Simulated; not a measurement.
Reactions of digermane, Ge$_{2}$H$_{6}$.

Computed with an electronic-structure code on PBE0-D4/def2-TZVP structures; ΔE is electronic, products minus reactants. CCSD(T)/CBS adds triple-zeta CCSD(T) − MP2 to the extrapolated MP2 energy (def2 sets, frozen cores). This one scheme is used for every species. For Ge outer-core shells are correlated without core-valence functions, which leaves a few kJ/mol of doubt a bond. Scalar relativity is left out up to krypton. One conformer a species, not always the lowest.

Problem. Order these by ΔE at CCSD(T)/CBS, lowest first. (Best estimate.)
A. digermane + `N[SiH](O)O` → `O[SiH](O)[NH][GeH3]` + GeH₄
B. digermane + `C[CH2][Zn][CH3]` → `[CH3][Zn][CH2][CH2][GeH3]` + GeH₄
C. digermane + `[CH3][AlH][NH][SiH2]C` → `[CH3][AlH][GeH3]` + `C[SiH2][NH][GeH3]`
D. digermane + `CC#CS` → `CC#C[S][GeH3]` + GeH₄
E. digermane + `N=C=O` → `O=C=[N][GeH3]` + GeH₄
F. digermane + `NCBF` → `FB[CH2][GeH3]` + `[NH2][GeH3]`

Solution. F (-0.57 eV), D (-0.18 eV), E (-0.09 eV), A (+0.23 eV), B (+0.45 eV), C (+1.08 eV).

Largest T1 diagnostic: 0.018, for `N=C=O`.

Wall-clock times of runs on species here: PBE0-D4/def2-TZVP vibrational analysis (14 runs), 16 s to 3.3 min each. They ran on 2 to 4 threads of various AMD EPYC, Arm Neoverse and Intel Xeon processors (where recorded), plus one NVIDIA H100 GPU for 2 of the runs. Some shared hosts and GPUs; development build.
